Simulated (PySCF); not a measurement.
B(H)2(OH)(HNMe2) (C2H10BNO), SMILES BO.CNC (of its parts, which are bonded in the computed structure), neutral, multiplicity 1. Atoms are numbered in the order given.

```xyz
15

B     -0.5239    -0.4642    -1.0193
H      0.4111    -1.2189    -1.3406
H     -1.6008    -1.0402    -0.8046
O     -0.6769     0.7501    -1.7768
H      0.0688     0.8614    -2.3862
C      1.1127     0.8474     0.5770
N     -0.1000     0.0097     0.5617
C     -0.0257    -1.1417     1.4767
H      1.3137     1.2719     1.5822
H      1.9710     0.2235     0.2606
H      0.9677     1.6555    -0.1635
H     -0.9004     0.6009     0.8333
H      0.1692    -0.8261     2.5223
H      0.7891    -1.8079     1.1352
H     -0.9769    -1.7022     1.4176
```

Coordinates come from a PBE-D3(BJ)/def2-SVP optimisation. The structure was generated by enumeration; whether it is a known compound was not checked.

All values below come from PBE-D3(BJ)/def2-SVP in PySCF.

No scaling factor is applied to the harmonic values.

| mode | ν (cm⁻¹) | IR (km/mol) | moving atoms (share of kinetic energy) |
|---|---|---|---|
| 1 | 103 | 5.7 | H 40 %, O 23 %, B 19 %, C 15 % |
| 2 | 210 | 4.6 | H 68 %, O 16 %, C 11 % |
| 3 | 223 | 8.4 | H 56 %, O 23 %, C 15 % |
| 4 | 252 | 6.0 | H 86 %, C 9 % |
| 5 | 304 | 18.0 | H 41 %, C 25 %, B 18 %, O 12 % |
| 6 | 350 | 21.6 | H 68 %, N 14 %, C 10 % |
| 7 | 385 | 19.7 | H 58 %, C 16 %, N 14 % |
| 8 | 431 | 9.3 | H 35 %, C 28 %, N 21 %, O 11 % |
| 9 | 592 | 95.6 | B 51 %, N 23 %, H 17 % |
| 10 | 800 | 55.1 | H 74 %, B 16 % |
| 11 | 898 | 23.8 | H 56 %, C 29 %, N 13 % |
| 12 | 923 | 45.0 | H 74 %, C 17 % |
| 13 | 994 | 1.5 | H 73 %, C 13 % |
| 14 | 1012 | 42.9 | H 45 %, O 29 %, B 20 % |
| 15 | 1037 | 4.1 | H 72 %, C 22 % |
| 16 | 1063 | 32.2 | H 90 % |
| 17 | 1105 | 85.8 | H 78 %, B 11 % |
| 18 | 1127 | 63.8 | H 69 %, B 16 % |
| 19 | 1155 | 5.5 | H 38 %, N 35 %, C 24 % |
| 20 | 1195 | 18.3 | H 55 %, N 22 %, C 19 % |
| 21 | 1209 | 86.4 | H 59 %, B 27 % |
| 22 | 1231 | 30.3 | H 66 %, C 18 %, N 13 % |
| 23 | 1356 | 3.5 | H 85 %, C 13 % |
| 24 | 1380 | 1.6 | H 84 %, C 9 % |
| 25 | 1388 | 7.1 | H 82 %, C 18 % |
| 26 | 1416 | 10.7 | H 95 % |
| 27 | 1422 | 14.4 | H 96 % |
| 28 | 1425 | 9.3 | H 93 % |
| 29 | 1437 | 21.6 | H 97 % |
| 30 | 2315 | 162.9 | H 95 % |
| 31 | 2372 | 273.4 | H 89 %, B 11 % |
| 32 | 2972 | 25.8 | H 97 % |
| 33 | 2978 | 32.8 | H 97 % |
| 34 | 3070 | 12.6 | H 90 %, C 10 % |
| 35 | 3076 | 5.6 | H 91 %, C 9 % |
| 36 | 3098 | 2.1 | H 90 %, C 10 % |
| 37 | 3102 | 2.9 | H 90 %, C 10 % |
| 38 | 3396 | 15.8 | H 93 % |
| 39 | 3786 | 32.0 | H 94 % |
